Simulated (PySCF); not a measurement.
**Mayer bond orders and bond lengths**

Compound: C4H6O2P (charge -1).
SMILES with atom numbers: `[CH:1]#[C:2][P@@:3](=[O:4])([O-:5])[CH2:6][CH3:7]` (hydrogens: H8 on C1; H9, H10 on C6; H11, H12, H13 on C7)

Cartesian coordinates in Å at the GFN2-xTB level; atoms count from 1:
```xyz
13
C4H6O2P angstrom
C      2.442    0.734   -0.989
C      1.639    0.387   -0.166
P      0.566   -0.069    1.231
O      1.257   -1.103    2.049
O      0.078    1.175    1.889
C     -0.808   -0.840    0.240
C     -1.476    0.199   -0.633
H      3.126    1.026   -1.736
H     -0.418   -1.675   -0.346
H     -1.510   -1.242    0.979
H     -1.737    1.057   -0.018
H     -2.379   -0.185   -1.116
H     -0.783    0.538   -1.403
```

Bond orders from the PBE0/pcSseg-1 density (PySCF). One conformer (not necessarily the lowest) at the GFN2-xTB geometry, without solvent, vibrations or thermal averaging. The pcSseg-1 basis has no diffuse functions, a weakness for an anion.

Task: How far do the computed orders between heavy atoms stray from the drawn ones?

Result: The largest departure is 0.757, at P3–O5 (drawn single, 1.757). Drawn single, order above 1.12: P3–O5 (1.757). Drawn single, order below 0.88: C2–P3 (0.680) and P3–C6 (0.876). Drawn double or triple, more than 0.30 short of the drawn order: C1–C2 (2.666). The SMILES, with its formal charges, is one Lewis structure only.

Task: Set the Mayer orders of the bonds beside their lengths.

Result: 
| bond | drawn as | length (Å) | Mayer order |
| --- | --- | --- | --- |
| C1–C2 | triple | 1.201 | 2.666 |
| C2–P3 | single | 1.819 | 0.680 |
| P3–O4 | double | 1.489 | 1.790 |
| P3–O5 | single | 1.489 | 1.757 |
| P3–C6 | single | 1.861 | 0.876 |
| C6–C7 | single | 1.513 | 1.030 |
| C1–H8 | single | 1.054 | 1.110 |
| C6–H9 | single | 1.092 | 0.950 |
| C6–H10 | single | 1.095 | 0.951 |
| C7–H11 | single | 1.088 | 0.958 |
| C7–H12 | single | 1.094 | 0.968 |
| C7–H13 | single | 1.089 | 0.964 |

Bonds between the same two heavy elements. C–C: lowest C6–C7 (1.030, 1.513 Å), highest C1–C2 (2.666, 1.201 Å). C–P: lowest C2–P3 (0.680, 1.819 Å), highest P3–C6 (0.876, 1.861 Å); in 1 of the 1 pairs the longer bond (by over 0.003 Å) has the higher order (by 0.02 or more). O–P: lowest P3–O5 (1.757, 1.489 Å), highest P3–O4 (1.790, 1.489 Å).

Task: Sum the orders of all bonds at each heavy atom with more than one neighbour and set the sums beside the valence in the SMILES.

Result: C1 3.776 (drawn 4), C2 3.346 (drawn 4), P3 5.103 (drawn 5), C6 3.807 (drawn 4), C7 3.920 (drawn 4). Orders between atoms that aren't bonded are not in these sums.

The Mayer order sums products of elements of PS (density times overlap matrix) between the two atoms' basis functions, so it depends on the basis set.

The PBE0/pcSseg-1 NMR shielding run behind this (13 atoms in its input) needed 50 s of wall time on one thread (processor not recorded).
